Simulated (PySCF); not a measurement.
## Structure from NMR data

Molecular formula: C2H9NOSi2. Simulated spectra:

$^{1}$H NMR (400 MHz, computed): δ 6.57 (m, 1H), 6.56 (m, 1H), 6.33 (m, 1H), 5.56 (m, 1H), 5.44 (m, 1H), 5.24 (m, 1H), -0.04 (br s, 1H), -0.16 (br s, 2H).

$^{13}$C{$^{1}$H} NMR (computed): δ 142.4, 140.6.

PySCF calculation with shieldings: GIAO PBE0/pcSseg-1 and geometry from GFN2-xTB; one conformer, averaged over atoms made equivalent by symmetry, fast rotation or ring inversion, no solvent model, non-relativistic.

Chemical shifts δ = σref − σ; $^{1}$H (σref 31.72) and $^{13}$C (σref 186.93) vs TMS, all at this level.

**Question.** Which candidate is it?
A. C1OC[SiH2]N[SiH2]1
B. C=C[Si@@H](N)[SiH2]O
C. C/N=C\[SiH2]O[SiH3]
D. C=N[SiH2][SiH2]OC

**Answer.** B. 

- The formula gives 1 degree of unsaturation (no ring in the answer).
- 2 carbon signals for 2 carbons: no two carbons are equivalent.
- Carbon types of the structure: 1 × CH, 1 × CH2, leaving 6 H on heteroatoms.
- δC 142.4: alkene CH; as expected for a trigonal carbon in a double bond.
- δC 140.6: terminal =CH2 carbon; as expected for a trigonal carbon in a double bond.
- δH 6.57: hydrogen on an alkene CH; olefinic region.
- δH -0.04: hydrogen on an oxygen bonded to Si; labile proton, position sensitive to the medium.
- δH -0.16: hydrogen on a nitrogen bonded to Si; exchangeable, gas-phase position.

The others: C1OC[SiH2]N[SiH2]1 would give 1 carbon signal, not 2; C/N=C\[SiH2]O[SiH3] would give 4 signals for carbon-bound and other non-exchanging H, not 6; C=N[SiH2][SiH2]OC would give 5 signals for carbon-bound and other non-exchanging H, not 6.

OH/NH shifts are gas-phase values; hydrogen bonding in solution moves them, usually downfield. Shifts are as computed. Against solution values, carbons near 30 ppm lie about +3 ppm off and those near 130 ppm about +5 ppm. Of 1211 compounds with measured shifts, 218 miss one by over three times the rms of a fit or turn the order of signals round; such compounds aren't used in these exercises. Multiplicities follow the n + 1 count of equivalent neighbours, as no J values were calculated; m marks all less simple cases, F and P coupling included.

Time and hardware: 4 timed runs behind this (PBE0/pcSseg-1 NMR shielding; inputs of 15 atoms) needed 21 to 45 s of wall time each, on one thread of Arm Neoverse N1 or Arm Neoverse V1. The hosts were shared with other jobs, which can slow a run.
